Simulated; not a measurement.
Intended: ClO2W (SMILES [O]=[W+](=[O])[Cl]), charge +1, singlet, at a GFN2-xTB geometry (such geometries of metal compounds can be far from the true shape) (the multiplicity is a formal guess) (core potentials on W), BLYP/def2-SVP.

The input:
Input:
```yaml
crystal:
  periodic: [false, false, false]
  atoms:
    - {symbol: W, position_ang: [0.18341371, 0.00795927, 0.24191020]}
    - {symbol: O, position_ang: [1.44790089, -0.79847499, -0.57203555]}
    - {symbol: O, position_ang: [-0.79540581, -1.06509520, 1.13758770]}
    - {symbol: Cl, position_ang: [-1.10544559, 0.84232796, -1.31916307]}
basis:
  gaussian:
    orbitals: def2-SVP
hamiltonian:
  xc: blyp
total_charge: 2
```

What the program printed (banner, timings and long lists left out):

```
Functional definition: BLYP
788 factors; their error is unknown
mean field evaluation 1: about -18355.4345 eV, gradient 1.6e2 eV
mean field evaluation 2: about -17849.9178 eV, gradient 3.6e2 eV
mean field evaluation 4: about -18258.2251 eV, gradient 1.8e2 eV
mean field evaluation 8: about -18409.0816 eV, gradient 2.4e1 eV
mean field evaluation 16: about -18411.4228 eV, gradient 3.6e-1 eV
mean field evaluation 32: about -18411.3845 eV, gradient 6.8e-6 eV
mean field evaluation 64: about -18409.8932 eV, gradient 6.3e0 eV
mean field evaluation 96: about -18377.3697 eV, gradient 5.3e1 eV
mean field -18411.38446823 eV, -676.6058995227 hartree, gradient 6.8e-6 eV, S^2 0.750000; 8 other end points of the search recorded, 0 dependent functions left out
reference -18411.38480094 eV, -676.6059117496 hartree; 23, 22 occupied and 55, 56 virtual orbitals, 788 factors
Total energy: -18411.38480094 eV, -676.6059117496 hartree
```

### Question
Why isn't this the intended calculation, and what should change?

### Answer
The charge was typed as 2. The run ends without an error, but with the wrong result: -676.60591 Eh against -677.25189 Eh for the correct input (405.4 kcal/mol). Signs: <S^2> 0.75 in place of 0.00. Mend: total_charge 1.
```diff
   xc: blyp
-total_charge: 2
+total_charge: 1
```
